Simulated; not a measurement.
Problem. The table gives one normalised radial function P(r) = r R(r) (large component) of Hs+ in [Rn] 5f14 6d4.5 7s2 7d0.5 (r in bohr). Calculated with a radial shooting solver on a logarithmic mesh with Libxc functionals: Dirac Kohn-Sham, exchange-only LDA, spin-unpolarised, spherical densities, finite nucleus; open shells fill j = l - 1/2 first; Fermi nuclear charge, rms radius 5.97 fm (estimated from 0.836 A^(1/3) + 0.57 fm).

r,P
0.0006567,0.0000
0.0009263,0.0001
0.001307,0.0001
0.001843,0.0002
0.002579,0.0005
0.003638,0.0010
0.005132,0.0022
0.007239,0.0048
0.01021,0.0103
0.0144,0.0218
0.02032,0.0440
0.02866,0.0826
0.04043,0.1375
0.05657,0.1870
0.0798,0.1785
0.1126,0.0451
0.1588,-0.1762
0.224,-0.2545
0.3159,0.0112
0.4456,0.3604
0.6286,0.2575
0.8867,-0.2943
1.241,-0.7462
1.75,-0.7929
2.469,-0.5338
3.482,-0.2376
4.912,-0.0645
6.929,-0.0092
9.774,-0.0005
13.79,0.0000
19.45,0.0000

Which n and l does it have? It may be an empty orbital.

Solution. n = 6, l = 2: the number of nodes gives n - l - 1 = 3, the rise at small r points to l (for j = l - 1/2 the large component starts outside the nucleus as r^gamma with gamma = sqrt(l^2 - (Z/c)^2) = 1.84 and the r^(l+1) term takes over further out; the orbital of l - 1 with the same j starts with the same power, but with a larger coefficient, and does not steepen), and the extent must fit the shell. The curve is that of 6d3/2; the two j differ most near the nucleus, where j = l - 1/2 has the larger amplitude, and in heavy atoms j = l - 1/2 is also the more compact. 6d3/2: eigenvalue -16.713 eV, 3 radial nodes at r = 0.121, 0.313, 0.750 bohr, <r> = 1.87 bohr, 90 % of the charge inside 2.82 bohr.

Cost: the calculation behind this took 0.32 s on one thread (processor not recorded).
